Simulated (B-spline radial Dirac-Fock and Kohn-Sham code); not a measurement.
The computed values come from an atomic code on a B-spline grid: Dirac-Fock orbitals of the configuration average with a finite nucleus.

Q: This computed X-ray form factor belongs to an atom or ion in its tabulated ground configuration. Which?

| sin θ/λ (Å⁻¹) | f₀ |
| --- | --- |
| 0.25 | 7.991 |
| 0.35 | 7.983 |
| 0.4 | 7.978 |
| 0.6 | 7.951 |
| 0.9 | 7.891 |
| 1.4 | 7.739 |
| 3 | 6.899 |
| 3.5 | 6.557 |
| 6 | 4.709 |

A: Cm⁸⁸⁺, with 8 electrons in [He] 2s2 2p4. f₀ tends to the number of electrons as s goes to zero, which the first rows give only roughly, and the rate of fall reflects the nuclear charge, 96.

Q: This computed X-ray form factor belongs to an atom or ion in its tabulated ground configuration. Which?

| sin θ/λ (Å⁻¹) | f₀ |
| --- | --- |
| 0.1 | 76.586 |
| 0.15 | 74.895 |
| 0.45 | 57.653 |
| 0.8 | 40.600 |
| 0.9 | 37.291 |
| 2 | 17.117 |
| 2.5 | 14.015 |
| 4 | 8.437 |
| 5 | 6.112 |

A: Th¹²⁺, with 78 electrons in [Xe] 4f14 5d10. f₀ tends to the number of electrons as s goes to zero, which the first rows give only roughly, and the rate of fall reflects the nuclear charge, 90.

Q: This computed X-ray form factor belongs to an atom or ion in its tabulated ground configuration. Which?

| sin θ/λ (Å⁻¹) | f₀ |
| --- | --- |
| 0.05 | 14.996 |
| 0.15 | 14.967 |
| 0.2 | 14.942 |
| 0.3 | 14.869 |
| 0.45 | 14.709 |
| 0.8 | 14.114 |
| 1.4 | 12.570 |
| 2 | 10.766 |
| 5 | 5.367 |

A: Hg⁶⁵⁺, with 15 electrons in [Ne] 3s2 3p3. f₀ tends to the number of electrons as s goes to zero, which the first rows give only roughly, and the rate of fall reflects the nuclear charge, 80.

Q: This computed X-ray form factor belongs to an atom or ion in its tabulated ground configuration. Which?

```
sin θ/λ (Å⁻¹)      f₀
         0.09  31.859
          0.2  31.318
         0.36  29.895
         0.43  29.083
         0.76  24.456
         1.12  19.434
         2.89   6.649
         3.49   5.405
         5.11   3.724
```

A: Eu³¹⁺, with 32 electrons in [Ar] 3d10 4s2 4p2. f₀ tends to the number of electrons as s goes to zero, which the first rows give only roughly, and the rate of fall reflects the nuclear charge, 63.
